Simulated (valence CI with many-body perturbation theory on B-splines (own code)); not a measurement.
**E1 transitions of Fm LXVII**

Level of theory: valence CI with perturbative core correlation (CI+MBPT): six valence electrons over a frozen Dirac-Fock core [Ar] 3d10, radial functions for each j: 9 s, 9 p, 8 d, 6 f, 3 g, 1 h, with the one-electron correlation potential Σ1, the two-electron term Σ2, the three-electron term Σ3, Breit, model QED; selected CI, second order for the rest, scaled by the run's own slope (own B-spline code, finite nucleus).

The last digits are not significant, and no measured levels were compared; by estimate large intervals hold to a few tenths of a per cent, small ones and those within an open d or f shell to about a per cent. Among the levels kept, up to 690 cm⁻¹ of a level comes from second order outside the variational space, and about a tenth of that is noise between levels of different J, which matters for small intervals.

Lines 51 to 100 of 179 in falling wavelength, among levels below 769.77 eV, chosen from the strongest by gf and those to the six lowest levels. Wavelengths and rates use the calculated energies. Electric multipoles are in the length gauge with retardation, E1 and E2 with the static RPA response of the core. Weak lines are less certain than strong ones. Lines between different terms over intervals too small for the method are left out, as are lines whose strength nearly cancels. The highest levels of a list are the least certain.

Levels are named by their leading jj configuration (3d3/2^4 stands for four electrons in 3d with j = 3/2), which in mixed levels can hold well under half, so a name can repeat and another be missing. Letters in brackets count levels of one name in rising energy.

| λ vac (Å) | Upper | Lower | A (s⁻¹) | S (a.u.) |
| --- | --- | --- | --- | --- |
| 86.40 | (4s^2 4p1/2^2 4d3/2^2) J=0 | (4s^2 4p1/2^2 4p3/2 4d5/2) J=1 | 9.08e+06 | 2.89e-06 |
| 86.27 | (4s^2 4p1/2 4p3/2^2 4d3/2) J=2 [c] | (4s^2 4p1/2^2 4d3/2 4d5/2) J=1 | 1.06e+06 | 1.68e-06 |
| 84.63 | (4s^2 4p1/2 4p3/2^2 4d3/2) J=1 [b] | (4s^2 4p1/2^2 4d3/2 4d5/2) J=1 | 5.96e+06 | 5.35e-06 |
| 83.78 | (4s^2 4p1/2 4p3/2^2 4d3/2) J=2 [c] | (4s^2 4p1/2^2 4d3/2 4d5/2) J=2 | 6.89e+06 | 1.00e-05 |
| 83.60 | (4s^2 4p1/2 4p3/2^2 4d3/2) J=3 [b] | (4s^2 4p1/2^2 4d3/2 4d5/2) J=4 | 6.87e+05 | 1.39e-06 |
| 82.47 | (4s^2 4p1/2^2 4d3/2^2) J=2 | (4s^2 4p1/2^2 4p3/2 4d5/2) J=2 | 1.16e+07 | 1.61e-05 |
| 82.23 | (4s^2 4p1/2 4p3/2^2 4d3/2) J=1 [b] | (4s^2 4p1/2^2 4d3/2 4d5/2) J=2 | 8.33e+06 | 6.86e-06 |
| 81.74 | (4s^2 4p1/2 4p3/2^2 4d3/2) J=3 [b] | (4s^2 4p1/2^2 4d3/2 4d5/2) J=3 | 6.47e+06 | 1.22e-05 |
| 80.28 | (4s^2 4p1/2 4p3/2^2 4d3/2) J=2 [c] | (4s^2 4p1/2^2 4d3/2 4d5/2) J=3 | 4.72e+06 | 6.02e-06 |
| 78.09 | (4s 4p1/2^2 4p3/2^3) J=2 | (4s^2 4p1/2^2 4d3/2^2) J=2 | 3.40e+06 | 4.00e-06 |
| 71.07 | (4s 4p1/2^2 4p3/2^3) J=2 | (4s^2 4p1/2 4p3/2^3) J=2 | 2.84e+10 | 2.51e-02 |
| 69.68 | (4s 4p1/2^2 4p3/2^3) J=1 | (4s^2 4p1/2^2 4d3/2^2) J=2 | 1.83e+07 | 9.15e-06 |
| 68.61 | (4s 4p1/2^2 4p3/2^3) J=2 | (4s^2 4p1/2 4p3/2^3) J=1 | 3.66e+10 | 2.92e-02 |
| 64.04 | (4s 4p1/2^2 4p3/2^3) J=1 | (4s^2 4p1/2 4p3/2^3) J=2 | 9.05e+10 | 3.52e-02 |
| 62.04 | (4s 4p1/2^2 4p3/2^3) J=1 | (4s^2 4p1/2 4p3/2^3) J=1 | 1.86e+10 | 6.57e-03 |
| 59.83 | (4s^2 4p1/2 4p3/2^2 4d3/2) J=1 [a] | (4s^2 4p1/2^2 4d3/2^2) J=0 | 2.81e+06 | 8.92e-07 |
| 55.99 | (4s^2 4p1/2 4p3/2^2 4d3/2) J=2 [a] | (4s^2 4p1/2^2 4d3/2^2) J=2 | 1.35e+07 | 5.86e-06 |
| 55.91 | (4s^2 4p1/2 4p3/2^2 4d3/2) J=1 [a] | (4s^2 4p1/2^2 4d3/2^2) J=2 | 6.70e+06 | 1.73e-06 |
| 54.51 | (4s^2 4p1/2 4p3/2^2 4d3/2) J=3 [a] | (4s^2 4p1/2^2 4d3/2^2) J=2 | 3.80e+07 | 2.13e-05 |
| 54.49 | (4s^2 4p1/2 4p3/2^3) J=1 | (4s^2 4p1/2^2 4p3/2 4d3/2) J=1 | 7.27e+06 | 1.74e-06 |
| 54.16 | (4s^2 4p1/2 4p3/2^3) J=1 | (4s^2 4p1/2^2 4p3/2 4d3/2) J=0 | 6.60e+06 | 1.55e-06 |
| 53.12 | (4s^2 4p1/2 4p3/2^3) J=2 | (4s^2 4p1/2^2 4p3/2 4d3/2) J=3 | 1.30e+07 | 4.80e-06 |
| 53.07 | (4s^2 4p1/2 4p3/2^3) J=1 | (4s^2 4p1/2^2 4p3/2 4d3/2) J=2 | 7.70e+05 | 1.70e-07 |
| 53.04 | (4s^2 4p1/2 4p3/2^3) J=2 | (4s^2 4p1/2^2 4p3/2 4d3/2) J=1 | 8.39e+06 | 3.09e-06 |
| 52.28 | (4s^2 4p1/2 4p3/2^2 4d3/2) J=2 [a] | (4s^2 4p1/2 4p3/2^3) J=2 | 1.11e+10 | 3.91e-03 |
| 52.21 | (4s^2 4p1/2 4p3/2^2 4d3/2) J=1 [a] | (4s^2 4p1/2 4p3/2^3) J=2 | 3.73e+10 | 7.86e-03 |
| 52.10 | (4s^2 4p1/2^2 4d3/2 4d5/2) J=3 | (4s^2 4p1/2^2 4p3/2 4d5/2) J=3 | 8.94e+09 | 4.37e-03 |
| 52.07 | (4s^2 4p1/2^2 4d3/2 4d5/2) J=2 | (4s^2 4p1/2^2 4p3/2 4d5/2) J=1 | 1.33e+10 | 4.63e-03 |
| 51.69 | (4s^2 4p1/2 4p3/2^3) J=2 | (4s^2 4p1/2^2 4p3/2 4d3/2) J=2 | 1.71e+05 | 5.84e-08 |
| 51.38 | (4s^2 4p1/2^2 4d3/2 4d5/2) J=4 | (4s^2 4p1/2^2 4p3/2 4d5/2) J=3 | 5.35e+09 | 3.22e-03 |
| 51.25 | (4s^2 4p1/2 4p3/2^2 4d3/2) J=2 [b] | (4s^2 4p1/2^2 4d3/2^2) J=2 | 2.94e+06 | 9.77e-07 |
| 51.15 | (4s^2 4p1/2^2 4d3/2 4d5/2) J=1 | (4s^2 4p1/2^2 4p3/2 4d5/2) J=1 | 1.16e+10 | 2.30e-03 |
| 51.05 | (4s^2 4p1/2^2 4p3/2 4d3/2) J=1 | (4s^2 4p1/2^2 4p3/2^2) J=0 | 2.52e+10 | 4.97e-03 |
| 50.99 | (4s^2 4p1/2 4p3/2^2 4d3/2) J=3 [a] | (4s^2 4p1/2 4p3/2^3) J=2 | 1.50e+10 | 6.85e-03 |
| 50.94 | (4s^2 4p1/2 4p3/2^2 4d3/2) J=2 [a] | (4s^2 4p1/2 4p3/2^3) J=1 | 4.06e+09 | 1.33e-03 |
| 50.88 | (4s^2 4p1/2 4p3/2^2 4d3/2) J=1 [a] | (4s^2 4p1/2 4p3/2^3) J=1 | 9.80e+09 | 1.91e-03 |
| 50.73 | (4s^2 4p1/2^2 4d3/2 4d5/2) J=2 | (4s^2 4p1/2^2 4p3/2 4d5/2) J=3 | 2.12e+10 | 6.84e-03 |
| 50.65 | (4s^2 4p1/2 4p3/2^2 4d3/2) J=0 | (4s^2 4p1/2 4p3/2^3) J=1 | 7.56e+10 | 4.85e-03 |
| 50.52 | (4s^2 4p1/2 4p3/2^2 4d3/2) J=1 [b] | (4s^2 4p1/2^2 4d3/2^2) J=0 | 2.15e+07 | 4.10e-06 |
| 49.77 | (4s^2 4p1/2^2 4d3/2^2) J=2 | (4s^2 4p1/2^2 4p3/2 4d3/2) J=3 | 3.06e+10 | 9.30e-03 |
| 49.70 | (4s^2 4p1/2^2 4d3/2^2) J=2 | (4s^2 4p1/2^2 4p3/2 4d3/2) J=1 | 3.64e+10 | 1.10e-02 |
| 49.49 | (4s^2 4p1/2^2 4p3/2 4d3/2) J=2 | (4s^2 4p1/2^2 4p3/2^2) J=2 | 3.78e+10 | 1.13e-02 |
| 48.99 | (4s^2 4p1/2^2 4d3/2 4d5/2) J=3 | (4s^2 4p1/2^2 4p3/2 4d5/2) J=2 | 2.56e+10 | 1.04e-02 |
| 48.73 | (4s^2 4p1/2 4p3/2^2 4d3/2) J=3 [b] | (4s^2 4p1/2^2 4d3/2^2) J=2 | 1.60e+07 | 6.41e-06 |
| 48.52 | (4s^2 4p1/2^2 4d3/2^2) J=2 | (4s^2 4p1/2^2 4p3/2 4d3/2) J=2 | 4.07e+10 | 1.15e-02 |
| 48.32 | (4s^2 4p1/2^2 4p3/2 4d3/2) J=1 | (4s^2 4p1/2^2 4p3/2^2) J=2 | 6.38e+10 | 1.07e-02 |
| 48.25 | (4s^2 4p1/2^2 4p3/2 4d3/2) J=3 | (4s^2 4p1/2^2 4p3/2^2) J=2 | 1.05e+10 | 4.07e-03 |
| 48.21 | (4s^2 4p1/2 4p3/2^2 4d3/2) J=2 [c] | (4s^2 4p1/2^2 4d3/2^2) J=2 | 1.31e+07 | 3.61e-06 |
| 48.13 | (4s^2 4p1/2 4p3/2^2 4d3/2) J=2 [b] | (4s^2 4p1/2 4p3/2^3) J=2 | 1.29e+10 | 3.56e-03 |
| 47.77 | (4s^2 4p1/2^2 4d3/2 4d5/2) J=2 | (4s^2 4p1/2^2 4p3/2 4d5/2) J=2 | 1.07e+09 | 2.89e-04 |

Cost: the run behind this took 11 min of wall time on one thread of Intel Xeon at 2.3 GHz. The host was shared, so the time is rough.
